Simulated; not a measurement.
Reactions of `[BH2][SbH][SiH3]`.

Program: an electronic-structure code. Geometries: PBE0-D4/def2-TZVP. ΔE: electronic, gas phase. CBS: MP2 limit from def2 TZ/QZ plus the TZ coupled-cluster correction, frozen cores. This one scheme is used for every species. Functionals use def2-TZVPP. B3LYP here is the variant with VWN-RPA as its local correlation; programs differ in this. def2 core potentials past Kr. For As, Ga, Sb, Sn, Te outer-core shells are correlated without core-valence functions, which leaves a few kJ/mol of doubt a bond. Scalar relativity is left out up to krypton. One conformer a species, not always the lowest.

```
                                                                               reaction  B2PLYP (kJ/mol)  PBE-D4 (kJ/mol)  ωB97M-V (kJ/mol)  B3LYP-D4 (kJ/mol)  CCSD(T)/CBS(def2) (kJ/mol)
                `[BH2][SbH][SiH3]` + `N[AsH][TeH]` → `[BH2][SbH][TeH]` + `N[AsH][SiH3]`                1                7                -1                  2                          -3
  `[BH2][SbH][SiH3]` + `[BH2][Ga]([OH])[F]` → `[BH2][Ga]([BH2])[F]` + `[OH][SbH][SiH3]`              122              113               119                112                         122
`[BH2][SbH][SiH3]` + `C[O][SnH]([Cl])[Cl]` → `[SiH3][SbH][Cl]` + `[BH2][SnH]([Cl])[O]C`               55               55                56                 48                          59
                                   `[BH2][SbH][SiH3]` + CH₃OH → `C[O][SbH][SiH3]` + BH₃               30               41                33                 25                          35
                                   `[BH2][SbH][SiH3]` + `OCF` → `BOCF` + `[SiH3][SbH2]`             -125             -113              -124               -125                        -115
      `[BH2][SbH][SiH3]` + `N=C(O)[SiH2][SiH3]` → `[SiH3][SbH][SiH3]` + `B[SiH2]C(=N)O`               18               20                15                 15                          18
```

Largest T1 diagnostic: 0.015, for `[BH2][SbH][SiH3]`.

Wall times of runs on species here (4 to 12 atoms): PBE-D4/def2-TZVPP single point (19 runs), 0.65 to 5.5 s each; PBE0-D4/def2-TZVPP single point (19 runs), 0.45 to 7 s each; B97M-V/def2-TZVPP single point (16 runs), 1.1 to 14 s each; wB97M-V/def2-TZVPP single point (19 runs), 1.5 to 27 s each; CCSD(T)/def2-TZVPP single point (19 runs), 0.85 s to 11 min each; PBE0-D4/def2-TZVP vibrational analysis (16 runs), 3.5 s to 3.1 min each. They ran on 2 to 4 threads of various AMD EPYC, Arm Neoverse and Intel Xeon processors (where recorded). Some hosts were shared with other jobs. The program was a development build.
